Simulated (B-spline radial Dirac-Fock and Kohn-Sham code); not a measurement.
**Electron momentum distribution of Cf³⁴⁺: Compton profiles**

System: the Cf³⁴⁺ ion, [Kr] 4d10 4f14 5s2 5p2.

Input of the calculation (task.json; shells as n, l, electrons):

```json
{"items": [{
  "Z": 98,
  "q": 34,
  "cfg": [[1, 0, 2], [2, 0, 2], [2, 1, 6], [3, 0, 2], [3, 1, 6], [3, 2, 10], [4, 0, 2], [4, 1, 6], [4, 2, 10], [4, 3, 14], [5, 0, 2], [5, 1, 2]],
  "A": 251,
  "rrms": 5.8435,
  "do": ["scatter"],
  "s": [0.0, 0.05, 0.06, 0.07, 0.09, 0.12, 0.15, 0.18, 0.23, 0.28, 0.36, 0.44, 0.55, 0.69, 0.87, 1.08, 1.35, 1.69, 2.11, 2.63, 3.29, 4.11, 5.14],
  "pz": [0, 0.1, 0.14, 0.2, 0.29, 0.41, 0.59, 0.84, 1.2, 1.7, 2.4, 3.5, 4.9, 7.0, 10.0, 14.0, 20.0, 29.0, 41.0, 59.0, 84.0],
  "hv_scatter": [2000, 5000, 8047.8, 10000, 17479.3, 30000, 50000, 200000]
}]}
```

Command: `python xray_run.py task.json out`

Model: the impulse approximation on configuration-average Dirac-Fock orbitals. Program: a radial finite-basis atomic code. pz is in atomic units of momentum; subshell profiles are per electron, for a selection of subshells; open shells are spread over both j values by their weights.

```tsv
pz	J total	J 3d5/2	J 4f7/2	J 5p1/2	J 5p3/2
0	2.991	0.0232	0.0409	0.116	0.125
0.29	2.984	0.0232	0.0409	0.116	0.125
0.41	2.978	0.0232	0.0409	0.116	0.125
0.59	2.963	0.0232	0.0409	0.116	0.125
0.84	2.936	0.0232	0.0409	0.116	0.125
1.2	2.882	0.0232	0.0409	0.114	0.122
1.7	2.784	0.0232	0.0409	0.109	0.115
2.4	2.625	0.0232	0.0409	0.0936	0.0942
3.5	2.380	0.0232	0.0409	0.0575	0.0514
4.9	2.115	0.0232	0.0403	0.0222	0.0191
7	1.705	0.0230	0.0367	0.0127	0.0146
10	1.126	0.0220	0.0258	0.00755	0.00563
14	0.6597	0.0186	0.0119	0.00161	0.00175
20	0.3375	0.0115	0.00288	0.00121	0.00106
29	0.1498	0.00406	0.000336	0.000241	0.000155
41	0.06352	0.000843	2.54e-05	8.13e-05	0.000116
59	0.02373	9.15e-05	1.04e-06	5.78e-05	4.89e-05
84	0.009060	6.96e-06	< 1e-6	1.94e-05	9.97e-06
```

J(0) = 2.991. The 5s1/2 subshell gives the largest part, 12 %.

Mean momentum ⟨p⟩ by subshell (a.u.): 1s1/2 127, 2s1/2 44.9, 2p1/2 57.8, 2p3/2 44.6, 3s1/2 22.0, 3p1/2 26.1, 3p3/2 22.2, 3d3/2 26.6, 3d5/2 25.5, 4s1/2 11.9, 4p1/2 13.4, 4p3/2 11.9, 4d3/2 13.4, 4d5/2 13.0, 4f5/2 14.4, 4f7/2 14.2, 5s1/2 7.02, 5p1/2 7.64, 5p3/2 7.03.
